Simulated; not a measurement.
Values are calculated unless marked as measured or tabulated.
All-electron atom: Ho2+ in [Kr] 4d10 4f11 5p6 6s2 (not the ground configuration). Code: a radial shooting solver on a logarithmic mesh with Libxc functionals. Model: scalar-relativistic Kohn-Sham, r2SCAN, spin-polarised, spherical densities, finite nucleus; open shells are filled with parallel spins first (spin-orbit coupling, left out, can overturn this in heavy ions); meta-GGA in the generalised Kohn-Sham scheme; Fermi nuclear charge, rms radius 5.2022 fm.

Local quantities along the radius. ELF = 1/(1 + alpha^2) is the electron localisation function; alpha = (tau - tau_W)/tau_unif compares the Pauli kinetic energy density with that of the uniform gas (summed over spins); s = |grad rho|/(2 (3 pi^2)^(1/3) rho^(4/3)) is the reduced gradient. tau is taken from the large components.

r (bohr),ELF,alpha,s
0.001175,0.999,0.02429,0.7882
0.001593,0.999,0.02579,0.6923
0.002142,0.999,0.02840,0.6272
0.002903,0.999,0.03293,0.5843
0.003934,0.998,0.04065,0.5627
0.005289,0.997,0.05385,0.5607
0.007168,0.994,0.07943,0.5788
0.009638,0.983,0.1309,0.6168
0.01306,0.940,0.2524,0.6740
0.01756,0.775,0.5384,0.7222
0.0238,0.446,1.114,0.6705
0.032,0.332,1.418,0.4435
0.04337,0.535,0.9323,0.2824
0.05877,0.735,0.5997,0.3438
0.07902,0.652,0.7310,0.4717
0.1071,0.358,1.340,0.4175
0.144,0.490,1.021,0.2147
0.1951,0.736,0.5995,0.3469
0.2623,0.498,1.004,0.5782
0.3556,0.270,1.643,0.2503
0.478,0.682,0.6831,0.2290
0.6479,0.647,0.7394,0.4929
0.878,0.333,1.416,0.6442
1.18,0.344,1.382,0.5862
1.6,0.392,1.245,0.8467
2.151,0.159,2.300,1.114
2.915,0.357,1.342,0.9969
3.919,0.912,0.3106,1.866
5.312,0.988,0.1105,5.114
7.141,0.989,0.1053,19.25

On this mesh the ELF has minima near r = 0.032, 0.12, 0.31, 1.0, 2.5 bohr, which separate the shells, and maxima near 0.059 (0.74), 0.20 (0.74), 0.56 (0.72), 1.4 (0.41), 6.2 (0.99).

Run time: the run behind this took 0.3 s on one thread (processor not recorded).
